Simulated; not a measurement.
`FCO[SiH2][SeH]` + `B1CO1` → `[SeH]C1BO1` + `FCO[SiH3]`  (formal exchange of groups at the Se–Si bond)

Gas-phase electronic energies from the program, PBE0-D4/def2-TZVP geometries. CCSD(T)/CBS is the MP2 limit (def2-TZVPP, def2-QZVPP) plus CCSD(T) − MP2 in def2-TZVPP, frozen cores. Functionals use def2-TZVPP. For Se outer-core shells are correlated without core-valence functions, which leaves a few kJ/mol of doubt a bond. Scalar relativity is left out up to krypton. Each species was taken in one conformer, which may not be the lowest.

`FCO[SiH2][SeH]`:

```xyz
10

F     0.588    0.320   -2.153
C     0.020   -0.690   -1.410
O     0.603   -0.755   -0.168
Si    0.585    0.445    0.969
Se   -1.495    1.299    1.305
H     0.209   -1.632   -1.929
H    -1.052   -0.471   -1.340
H     1.104   -0.207    2.187
H     1.402    1.609    0.558
H    -1.964    0.082    1.982
```

`B1CO1`:

Cartesian coordinates in Å:
```
B -0.231 0.660 -0.516
C 0.298 -0.522 0.261
O -0.848 0.375 0.624
H -0.329 1.464 -1.379
H 1.130 -0.437 0.954
H -0.019 -1.540 0.056
```

`[SeH]C1BO1`:

Cartesian coordinates in Å:
```
Se 0.666 0.279 1.791
C 0.618 -0.142 -0.073
B -0.608 -0.087 -0.947
O -0.262 -1.288 -0.501
H -0.567 1.079 1.801
H 1.622 -0.241 -0.473
H -1.469 0.400 -1.597
```

`FCO[SiH3]`:

Cartesian coordinates in Å:
```
F 1.561 0.027 1.211
C 0.193 -0.083 1.340
O -0.349 -0.674 0.230
Si -0.297 -0.012 -1.291
H -0.007 -0.718 2.207
H -0.191 0.934 1.492
H -0.533 1.454 -1.190
H -1.383 -0.670 -2.050
H 1.008 -0.258 -1.949
```

```csv
level,ΔE (eV)
ωB97M-V,1.15
HF/CBS(def2),1.17
```

Q: What does CCSD(T)/CBS give? (Best estimate.)

A: The calculation gave: +1.16 eV. The listed levels differ from it by -0.01, 0.01 eV.

Largest T1 diagnostic among the species: 0.016.

From PBE to PBE0 (25 % exact exchange), in def2-TZVPP and without D4, ΔE moves by +0.06 eV. In def2-TZVPP, CCSD(T) changes the Hartree–Fock value by −0.08 eV (the triples alone add −0.02 eV) and MP2 changes it by −0.07 eV.

CCSD(T)/CBS has its own doubt, a few kJ/mol and more with outer-core shells, so smaller differences from it don't rank the levels.

Wall times of runs on species here (6 to 10 atoms): PBE0-D4/def2-TZVPP single point (4 runs), 1.1 to 3.4 s each on 2 to 4 threads; B97M-V/def2-TZVPP single point (3 runs), 4 to 13 s each on 2 threads; wB97M-V/def2-TZVPP single point (4 runs), 4.1 to 13 s each on 2 to 4 threads; PBE0-D4/def2-TZVP relaxation (4 runs), 10 to 45 s each on 2 to 4 threads; CCSD(T)/def2-TZVPP single point (4 runs), 8 s to 2.4 min each on 2 to 4 threads; PBE0-D4/def2-TZVP vibrational analysis (3 runs), 29 s to 2 min each on 2 threads. They ran on Arm Neoverse V1 or Intel Xeon at 2.6 GHz. The hosts were shared, so the times are rough. The program was a development build.
